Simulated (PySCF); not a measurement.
C6H5O (SMILES Oc1c[c]ccc1), doublet, geometry from GFN2-xTB. Base run: DF-CAMB3LYP/pcseg-1 in PySCF.

Here is a job for PySCF.
```python
from pyscf import gto, scf, dft

mol = gto.Mole()
mol.atom = '''
    O    -2.267451    0.049008   -0.044075
    C    -0.908781    0.004792   -0.018629
    C    -0.287787   -1.249453   -0.087082
    C     1.070582   -1.276374   -0.060520
    C     1.886388   -0.185690    0.027263
    C     1.258750    1.055318    0.094719
    C    -0.121378    1.146733    0.071889
    H    -2.568753    0.963990    0.009024
    H    -0.899647   -2.134512   -0.157271
    H     2.961665   -0.263738    0.044608
    H     1.856819    1.952416    0.165402
    H    -0.597117    2.117824    0.124994
'''
mol.basis = 'pcseg-1'
mol.charge = 0
mol.spin = 1
mol.verbose = 4
mol.build()

mf = dft.UKS(mol)
mf.xc = 'camb3lyp'
mf = mf.density_fit(auxbasis='def2-universal-jkfit')
mf.kernel()
mf.analyze()
```

The base run was repeated with changes; each row names its change, and settings that it needs were set with it.

```
change                                ΔE vs base (µEh)  grid points  electrons on the grid
------------------------------------  ----------------  -----------  ---------------------
base                                               0.0       147832               49.00003
grids.becke_scheme = stratmann                     0.5       147832               49.00003
grids.atom_grid = (99, 590)                        0.6       385200               49.00000
small_rho_cutoff = 0                               0.0       147832               49.00003
grids.level = 1                                    7.8        48624               48.99993
grids.level = 7                                    1.1       856520               49.00000
grids.atom_grid = (150, 974)                       1.0       961800               49.00000
grids.prune = dft.gen_grid.sg1_prune               8.1        65856               48.99981
grids.level = 5                                    1.0       418552               49.00000
grids.level = 4                                    0.7       278448               49.00000
grids.radi_method = mura_knowles                   0.0       139624               49.00003
```

Open shells are given as the SCF converged; they aren't shown to be the lowest states, and a large step between rows can be another state.
